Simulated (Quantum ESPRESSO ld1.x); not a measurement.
ld1.x (Quantum ESPRESSO 7.5) input

```
 &input
    atom='Cf',
    iswitch=1,
    rel=2,
    dft='PBE',
    config='[Ne] 3s2 3p3',
    rel_dist='average',
    lsmall=.true.,
    prefix='ld1',
    max_out_wfc=37,
    file_charge='ld1.rho',
 /
```

Command: `OMP_NUM_THREADS=1 ld1.x < ld1.in > ld1.out`

It prints (banner and zero overlaps left out):

```
     Program LD1 v.7.5 starts

     --------------------------- All-electron run ----------------------------

     dirac relativistic calculation

     atomic number is 98.00
     dft =PBE   lsd =0 sic =0 latt =0  beta=0.20 tr2=1.0E-14
     Exchange-correlation= PBE
                           (   1   4   3   4   0   0   0)
     mesh =2149 r(mesh) =  99.38811 a.u. xmin = -8.00 dx = 0.00800
     1 Ry =  13.60569312 eV, c = 137.03599908

     n l j   nl                  e(Ry)          e(Ha)          e(eV)
     Spin orbit split results
     1 0 0.5 1S 1( 2.00)    -10559.7383     -5279.8691   -143672.5586
     2 0 0.5 2S 1( 2.00)     -2484.2516     -1242.1258    -33799.9649
     2 1 0.5 2P 1( 2.00)     -2426.2741     -1213.1370    -33011.1404
     2 1 1.5 2P 1( 4.00)     -2030.4160     -1015.2080    -27625.2173
     3 0 0.5 3S 1( 2.00)      -993.7295      -496.8648    -13520.3791
     3 1 0.5 3P 1( 1.00)      -972.6896      -486.3448    -13234.1163
     3 1 1.5 3P 1( 2.00)      -864.6585      -432.3292    -11764.2781
     Averaged results
     1 0     1S 1( 2.00)    -10559.7383     -5279.8691   -143672.5586
     2 0     2S 1( 2.00)     -2484.2516     -1242.1258    -33799.9649
     2 1     2P 1( 6.00)     -2162.3687     -1081.1844    -29420.5250
     3 0     3S 1( 2.00)      -993.7295      -496.8648    -13520.3791
     3 1     3P 1( 3.00)      -900.6689      -450.3344    -12254.2241

     final scf error:  7.7E-15 reached in  20 iterations

     Etot =  -47147.956835 Ry,  -23573.978417 Ha, -641480.632071 eV

     Ekin =   64276.254811 Ry,   32138.127405 Ha,  874522.998051 eV
     Encl = -114475.407294 Ry,  -57237.703647 Ha,-1557517.261778 eV
     Eh   =    3538.130224 Ry,    1769.065112 Ha,   48138.714055 eV
     Exc  =    -486.934575 Ry,    -243.467288 Ha,   -6625.082399 eV

     normalization and overlap integrals

     s(1S/1S) =  1.000000  <r> =   0.0124  <r2> =    0.0002  r(max) =   0.0072
     s(2S/2S) =  1.000000  <r> =   0.0506  <r2> =    0.0031  r(max) =   0.0434
     s(2P/2P) =  1.000000  <r> =   0.0406  <r2> =    0.0021  r(max) =   0.0313
     s(2P/2P) =  1.000000  <r> =   0.0513  <r2> =    0.0032  r(max) =   0.0401
     s(3S/3S) =  1.000000  <r> =   0.1253  <r2> =    0.0181  r(max) =   0.1199
     s(3P/3P) =  1.000000  <r> =   0.1163  <r2> =    0.0159  r(max) =   0.1098
     s(3P/3P) =  1.000000  <r> =   0.1326  <r2> =    0.0204  r(max) =   0.1268

     ------------------------ End of All-electron run ------------------------
```

Run on one thread of a shared host, so times are rough (Intel(R) Xeon(R) Processor @ 2.60GHz): 0.63 s of CPU time, 0.88 s wall, 20 iterations on 2149 mesh points.
